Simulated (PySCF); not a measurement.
Task: What does the PBE0-D3(BJ)/def2-SVP structure of Mo(CO)6 (`[O+]#[C-]->[Mo](<-[C-]#[O+])(<-[C-]#[O+])(<-[C-]#[O+])(<-[C-]#[O+])<-[C-]#[O+]`) look like in three dimensions? (Singlet state.)

Result: 
```xyz
13
C6MoO6 angstrom
Mo     0.004   -0.004    0.002
C     -0.018   -0.015    2.054
O     -0.033   -0.021    3.196
C      0.021    0.009   -2.051
O      0.029    0.018   -3.192
C      2.056   -0.001    0.021
O      3.198    0.000    0.031
C     -2.049   -0.009   -0.019
O     -3.190   -0.013   -0.033
C      0.000    2.049    0.013
O     -0.003    3.190    0.020
C      0.006   -2.057   -0.008
O      0.008   -3.198   -0.012
```

Orientation and origin are arbitrary. Atoms count from 1 in this order. Mo1 (molybdenum bonded to 6 C) is octahedral (the three widest angles are 179.9°, 179.9° and 179.9°, the others run from 89.9° to 90.1°). All 6 C–Mo bonds measure 2.053 Å. All 6 C–O bonds measure 1.141 Å.

Bonds between heavy atoms (Å): Mo1–C2 2.053, Mo1–C4 2.053, Mo1–C6 2.053, Mo1–C8 2.053, Mo1–C10 2.053, Mo1–C12 2.053, C2–O3 1.141, C4–O5 1.141, C6–O7 1.141, C8–O9 1.141, C10–O11 1.141, C12–O13 1.141.

Theory: PBE0-D3(BJ)/def2-SVP geometry optimisation, gas phase, def2 core potentials past Kr (PySCF 2.14.0).

Point group: Oh (every atom within 0.08 Å of its image). Stationary, but not proved a minimum.

Timing: the PBE0-D3(BJ)/def2-SVP geometry optimisation behind this (13 atoms in its input) took 2.1 min (wall time) on 2 threads of Intel Xeon Platinum 8375C, with a peak memory of 1 GiB. The host was shared with other jobs, which can slow a run.
